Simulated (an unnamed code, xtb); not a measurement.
Reaction R1 + 2 R2 → P1 + 2 P2, each structure at its B3LYP-D3(BJ)/def2-SVP stationary point, reached from a drawn start (curvature not checked).
P1, C4H14Al2O2 (SMILES [CH3][Al]([CH3])[OH].[CH3][Al]([CH3])[OH]) (charge 0, multiplicity 1):
```xyz
22

Al     0.000    -0.001    -1.434
Al     0.000     0.000     1.435
O      1.221     0.019     0.000
H      2.031     0.541     0.000
O     -1.221    -0.022     0.000
H     -2.030    -0.544     0.001
C      0.069     1.724    -2.364
H     -0.778     1.848    -3.062
H      0.038     2.575    -1.661
H      0.987     1.833    -2.970
C     -0.069    -1.725    -2.366
H     -0.038    -2.577    -1.665
H     -0.987    -1.832    -2.972
H      0.778    -1.849    -3.064
C      0.071     1.726     2.363
H      0.028     2.576     1.660
H     -0.768     1.847     3.071
H      0.995     1.839     2.958
C     -0.071    -1.723     2.368
H     -0.996    -1.834     2.963
H     -0.029    -2.576     1.667
H      0.768    -1.843     3.076
```
R1, C4H16Al2N2 (SMILES [CH3][Al]([CH3])[NH2].[CH3][Al]([CH3])[NH2]) (charge 0, multiplicity 1):
```xyz
24

Al    -0.0401    -0.0009    -1.4292
Al     0.0401     0.0003     1.4294
N      1.3672     0.0020    -0.0383
H      1.9798     0.8198    -0.0558
H      1.9811    -0.8149    -0.0551
N     -1.3672    -0.0051     0.0385
H     -1.9830     0.8103     0.0554
H     -1.9778    -0.8244     0.0558
C     -0.0702     1.7412    -2.3466
H     -0.9710     1.8658    -2.9738
H     -0.0564     2.5869    -1.6351
H      0.7980     1.8733    -3.0169
C     -0.0613    -1.7421    -2.3486
H     -0.0368    -2.5886    -1.6384
H     -0.9647    -1.8730    -2.9708
H      0.8039    -1.8665    -3.0241
C      0.0609     1.7435     2.3451
H      0.0392     2.5882     1.6327
H     -0.8061     1.8704     3.0179
H      0.9627     1.8750     2.9694
C      0.0706    -1.7400     2.3501
H     -0.7954    -1.8695     3.0236
H      0.0531    -2.5871     1.6403
H      0.9733    -1.8648     2.9745
```
R2: H2O (SMILES O), charge 0, multiplicity 1.
P2, NH3 (SMILES N) (charge 0, multiplicity 1):
```xyz
4

N      0.00000    -0.00002     0.30627
H      0.00000     0.93747    -0.10213
H      0.81190    -0.46878    -0.10212
H     -0.81190    -0.46878    -0.10212
```

P less R. No zero-point or thermal terms. One arrangement of each flexible species, with no search for the lowest. No counterpoise correction.

Codes used: unnamed code (Gaussian orbitals); xtb for the GFN methods. Each number belongs to the level named beside it.

### Question
One of these levels gives -0.817 eV for the reaction energy. Which one is it?
A. SVWN5/def2-TZVPP
B. GFN1-xTB
C. HF/cc-pV(T+d)Z

### Answer
A, SVWN5/def2-TZVPP. The others give -3.668 (GFN1-xTB), -1.110 (HF/cc-pV(T+d)Z)

The unnamed code is a first-principles code.
